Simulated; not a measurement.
Start from `FCOB[SiH3]` and change one atom or group to get `[SiH3]BOC[SiH3]`.

PBE0-D4/def2-TZVP geometries, multiplicity 1. Each molecule was computed in one conformer, which needn't be the lowest.

| property | `FCOB[SiH3]` |
| --- | --- |
| size of the dipole moment (B3LYP/def2-TZVPP) / D | 1.65 |
| size of the dipole moment (ωB97M-V/def2-TZVPP) / D | 1.65 |
| LUMO energy (B3LYP/def2-TZVPP) / eV | -1.62 |
| LUMO energy (PBE0/def2-TZVPP) / eV | -1.42 |
| size of the dipole moment (PBE/def2-TZVPP) / D | 1.58 |
| HOMO–LUMO gap (ωB97M-V/def2-TZVPP) / eV | 10.69 |

Question: What does the change do to each property? (An estimate is asked.)

Answer: the program gave:
```json
{"property": "size of the dipole moment (B3LYP/def2-TZVPP) / D", "`[SiH3]BOC[SiH3]`": "1.82", "shift": "0.17"}
{"property": "size of the dipole moment (ωB97M-V/def2-TZVPP) / D", "`[SiH3]BOC[SiH3]`": "1.83", "shift": "0.18"}
{"property": "LUMO energy (B3LYP/def2-TZVPP) / eV", "`[SiH3]BOC[SiH3]`": "-1.26", "shift": "0.36"}
{"property": "LUMO energy (PBE0/def2-TZVPP) / eV", "`[SiH3]BOC[SiH3]`": "-1.08", "shift": "0.34"}
{"property": "size of the dipole moment (PBE/def2-TZVPP) / D", "`[SiH3]BOC[SiH3]`": "1.81", "shift": "0.23"}
{"property": "HOMO–LUMO gap (ωB97M-V/def2-TZVPP) / eV", "`[SiH3]BOC[SiH3]`": "10.81", "shift": "0.12"}
```

With PBE0 the HOMO rises by 0.19 eV and the LUMO rises by 0.34 eV, so the gap widens by about 0.15 eV. PBE moves the HOMO by 0.15 eV and ωB97M-V by 0.20 eV. Dipoles are sizes alone; their direction can turn.

B3LYP here is the variant with VWN-RPA as its local correlation; programs differ in this.

Positive LUMOs are unbound, so they and the gaps depend on the basis.

Wall times of runs on species here (11 to 14 atoms): PBE0-D4/def2-TZVPP single point (2 runs), 1.9 to 4.7 s each; B97M-V/def2-TZVPP single point, 5 s; wB97M-V/def2-TZVPP single point (2 runs), 10 to 18 s each; PBE0-D4/def2-TZVP relaxation (2 runs), 26 to 61 s each; PBE0-D4/def2-TZVP vibrational analysis, 2.7 min. They ran on 4 threads of Arm Neoverse V1 or virtual AMD Turin. The hosts were shared with other jobs. The program was a development build.
